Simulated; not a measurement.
Spin states of [GeCl4]+, started from a rough parent molecule geometry. Each multiplicity (2, 4) was relaxed separately from this start (or a copy with other small noise):

```xyz
5

Cl    -0.9277    -1.5178    -1.1454
Ge     0.0017    -0.0214    -0.0010
Cl     2.0519    -0.4349     0.1445
Cl    -0.2887     1.9021    -0.9426
Cl    -0.8372     0.0720     1.9446
```

Charge 1. Energies are electronic, without zero-point terms. Only these multiplicities were tried. The multiplicity alone is fixed; the spatial state is the one that the search reached.

Task: Give the order of the spin states from PBE0/def2-TZVP (unrestricted).

Result: Doublet < quartet. The doublet lies lowest; the quartet follows 69.2 kcal/mol above it.

```csv
state,ΔE (kcal/mol),<S²>,point group,bonding,Hessian
doublet,0.0,0.76,C2v,"same bonds, four-coordinate with largest angles of 119° and 114°, with a short Cl···Cl contact of 2.70 Å",minimum
quartet,69.2,3.76,C2,"same bonds, four-coordinate with largest angles of 174° and 108°, with two short Cl···Cl contacts of 2.66 Å",minimum
```

- doublet: distances Ge2–Cl1 2.061 Å, Ge2–Cl3 2.061 Å, Ge2–Cl4 2.195 Å, Ge2–Cl5 2.195 Å; angles at Ge2 76, 114, 114, 114, 114, 119°.
- quartet: distances Ge2–Cl1 2.329 Å, Ge2–Cl3 2.213 Å, Ge2–Cl4 2.213 Å, Ge2–Cl5 2.329 Å; angles at Ge2 72, 72, 105, 105, 108, 174°.
